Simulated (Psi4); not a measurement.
C5H6, triplet, at a GFN2-xTB geometry (a higher spin typed on purpose: for a closed-shell molecule this is an excited state). Base run: CAM-B3LYP/STO-3G (Psi4).

Here is a job for Psi4.
```
memory 2 GB

molecule {
0 3
  C    -1.02054354    0.69786993   -0.18144605
  C     0.35133137    1.13604866   -0.13324780
  C     1.25674457   -0.03115147    0.09886376
  C     0.26932388   -1.15049366    0.18874387
  C    -1.06879064   -0.64736153    0.00798990
  H    -1.85275942    1.35741342   -0.34289546
  H     0.68687449    2.14951792   -0.23766020
  H     1.86457381    0.07620663    1.01604709
  H     1.98795985   -0.17249827   -0.71864280
  H     0.53179540   -2.17441545    0.37123757
  H    -1.94683797   -1.26569588    0.02649169
}

set basis sto-3g
set reference uks

energy('cam-b3lyp')
print_variables()
```

The base run was repeated with changes; each row names its change, and settings that it needs were set with it.

```tsv
change	ΔE vs base (mEh)	point group used	SCF cycles
base	0.000	c1	8
jitter_ang = 0.002	0.553	c1	11
molecule keys = no_reorient	0.000	c1	8
molecule keys = symmetry c1	0.000	c1	8
molecule keys = symmetry c1, no_reorient, no_com	0.000	c1	8
```

Open shells are given as the SCF converged; they aren't shown to be the lowest states, and a large step between rows can be another state.
